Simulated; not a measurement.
`B[Se]C(C)O` + `[AlH2][SH]` → `B[S][AlH2]` + `CC(O)[SeH]`  (ligand exchange at a B–Se bond)

Program: an electronic-structure code. Geometries: PBE0-D4/def2-TZVP. ΔE: electronic, gas phase. CCSD(T)/CBS adds triple-zeta CCSD(T) − MP2 to the extrapolated MP2 energy (def2 sets, frozen cores). This one scheme is used for every species. Functionals use def2-TZVPP. For Se outer-core shells are correlated without core-valence functions, which leaves a few kJ/mol of doubt a bond. Scalar relativity is left out up to krypton. Each species was taken in one conformer, which may not be the lowest.

| level | ΔE (kJ/mol) |
| --- | --- |
| PBE0 | 31.6 |
| HF/def2-TZVPP | 22.0 |
| HF/def2-QZVPP | 20.9 |
| MP2/CBS(def2) | 31.3 |

**Question.** What does CCSD(T)/CBS give? (Estimate.)

**Answer.** The program gave: +31.3 kJ/mol. The listed levels differ from it by 0.3, -9.3, -10.4, 0.0 kJ/mol.

Largest T1 diagnostic among the species: 0.014.

From PBE to PBE0 (25 % exact exchange), in def2-TZVPP and without D4, ΔE moves by −4.3 kJ/mol. In def2-TZVPP, CCSD(T) changes the Hartree–Fock value by +9.3 kJ/mol (the triples alone add +1.9 kJ/mol) and MP2 changes it by +9.3 kJ/mol.

CCSD(T)/CBS has its own doubt, a few kJ/mol and more with outer-core shells, so smaller differences from it don't rank the levels.

Wall-clock times of runs on species here (5 to 12 atoms): PBE0-D4/def2-TZVPP single point (4 runs), 1.6 to 3.7 s each; CCSD(T)/def2-TZVPP single point (4 runs), 5.5 s to 5.7 min each. They ran on 2 to 4 threads of Arm Neoverse V1 or Arm Neoverse V2 (where recorded). Some hosts were shared, and the program was a development build.
